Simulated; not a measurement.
Values are calculated unless marked as measured or tabulated.
Species: Zr4+. Configuration: [Ar] 3d10 4s2 4p5.5 5s0.5 (fractional occupations, a model configuration). Level of theory: Dirac Kohn-Sham, PW91, spin-unpolarised, spherical densities, point nucleus; open shells fill j = l - 1/2 first (a radial shooting solver on a logarithmic mesh with Libxc functionals).

Radial electron density D(r) = 4 pi r^2 rho(r):

| r (bohr) | D(r) (e/bohr) |
|---|---|
| 0.003852 | 7.379 |
| 0.005097 | 11.41 |
| 0.006744 | 17.09 |
| 0.008923 | 24.54 |
| 0.01181 | 33.35 |
| 0.01562 | 42.19 |
| 0.02067 | 48.75 |
| 0.02713 | 50.63 |
| 0.0359 | 47.52 |
| 0.0475 | 43.09 |
| 0.06284 | 44.20 |
| 0.08315 | 53.29 |
| 0.11 | 61.34 |
| 0.1456 | 55.88 |
| 0.1926 | 41.45 |
| 0.2548 | 37.65 |
| 0.3372 | 44.92 |
| 0.4461 | 40.86 |
| 0.5903 | 23.07 |
| 0.781 | 11.08 |
| 1.033 | 8.910 |
| 1.367 | 6.551 |
| 1.809 | 2.675 |
| 2.394 | 0.7238 |
| 3.167 | 0.2191 |
| 4.191 | 0.04785 |
| 5.545 | 0.003413 |

D(r) has 3 maxima, at r = 0.0261, 0.115, 0.368 bohr, and minima at 0.0531, 0.235 bohr, inside which lie 2.07, 11.07 electrons.

Timing: the calculation behind this took 0.12 s (wall time) on one thread of Intel Xeon Platinum 8559C. The host was shared with other jobs.
